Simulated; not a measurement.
Reaction (redistribution): `CB(F)F` + `C[Se][Al]([Cl])[Cl]` → `C[Se]B(C)F` + `[F][Al]([Cl])[Cl]`

Calculated with an electronic-structure code (gas phase, PBE0-D4/def2-TZVP geometries, no zero-point term in ΔE). CCSD(T)/CBS adds triple-zeta CCSD(T) − MP2 to the extrapolated MP2 energy (def2 sets, frozen cores). This one scheme is used for every species. For Se outer-core shells are correlated without core-valence functions, which leaves a few kJ/mol of doubt a bond. Scalar relativity is left out up to krypton. Each species was taken in one conformer, which may not be the lowest.

`CB(F)F`:

Z-matrix (Å, degrees):
```
C
B 1 1.555
H 1 1.089 2 112.8
H 1 1.093 2 110.5 3 122.5
H 1 1.095 2 109.6 3 -121.0
F 2 1.322 1 122.8 3 6.0
F 2 1.324 1 121.4 3 -174.5
```

`C[Se][Al]([Cl])[Cl]`:

```xyz
8

C    -0.627    1.371   -0.105
Se    1.225    0.721   -0.204
Al    0.856   -1.511    0.091
Cl    2.462   -2.832    0.035
Cl   -1.063   -2.256    0.440
H    -1.243    0.696    0.483
H    -1.024    1.463   -1.113
H    -0.586    2.347    0.373
```

`C[Se]B(C)F`:

Cartesian coordinates in Å:
```
C 0.039 1.016 1.571
Se -1.469 -0.116 1.074
B -0.848 -0.839 -0.616
C 0.514 -0.548 -1.318
F -1.704 -1.679 -1.200
H -0.213 1.458 2.534
H 0.178 1.805 0.836
H 0.943 0.420 1.672
H 1.113 0.233 -0.854
H 1.109 -1.468 -1.334
H 0.338 -0.281 -2.365
```

`[F][Al]([Cl])[Cl]`:

```xyz
4

F     0.517    1.559    0.543
Al    0.029    0.087    0.030
Cl   -1.981   -0.253   -0.297
Cl    1.435   -1.393   -0.276
```

```
              species  MP2/def2-SVP energy (Eh)
             `CB(F)F`                -263.70491
`C[Se][Al]([Cl])[Cl]`               -3600.57758
         `C[Se]B(C)F`               -2603.62698
  `[F][Al]([Cl])[Cl]`               -1260.63934
```

**Question.** Work out ΔE.

**Answer.** ΔE = (-2603.62698) + (-1260.63934) − (-263.70491) − (-3600.57758) = 0.01617 Eh = +0.44 eV. CCSD(T)/CBS gives +0.31 eV.

Largest T1 diagnostic among the species: 0.012.

At CCSD(T), def2-SVP lies +0.15 eV from the extrapolated value and def2-TZVPP +0.01 eV. From r2SCAN to r2SCAN0 (25 % exact exchange), in def2-TZVPP and without D4, ΔE moves by +0.05 eV.

Wall times of runs on species here (4 to 11 atoms): PBE0-D4/def2-TZVPP single point (4 runs), 0.65 to 6 s each; CCSD(T)/def2-SVP single point (4 runs), 0.35 to 19 s each; PBE0-D4/def2-TZVP relaxation (4 runs), 3.8 to 46 s each; PBE0-D4/def2-TZVP vibrational analysis (4 runs), 8 s to 5.4 min each; CCSD(T)/def2-TZVPP single point (4 runs), 2.7 s to 8.1 min each. They ran on 4 threads of Arm Neoverse V1 or Intel Xeon 6975P-C (where recorded). Some hosts were shared with other jobs. The program was a development build.
